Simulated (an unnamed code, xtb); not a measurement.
System: CH₅In (charge 0, singlet). SMILES: [InH2][CH3]

Atoms: C1, In2, H3, H4, H5, H6, H7. Bonds: C1-In2, C1-H3, C1-H4, C1-H5, In2-H6, In2-H7.

Optimised bond lengths (Å) and angles (degrees) at several levels: GFN1-xTB with xtb; HF/def2-TZVP with the unnamed code; r2SCAN/def2-TZVP with the unnamed code.

```tsv
coordinate	GFN1-xTB	HF/def2-TZVP	r2SCAN/def2-TZVP
C1-In2	2.216	2.176	2.156
C1-H3	1.094	1.086	1.094
C1-H4	1.093	1.084	1.091
C1-H5	1.093	1.083	1.090
In2-H6	1.730	1.742	1.729
In2-H7	1.730	1.742	1.729
In2-C1-H3	111.0	109.5	108.9
In2-C1-H4	112.3	110.9	110.9
In2-C1-H5	112.8	111.5	111.6
H3-C1-H4	106.6	107.7	107.6
H3-C1-H5	106.7	108.1	108.2
```
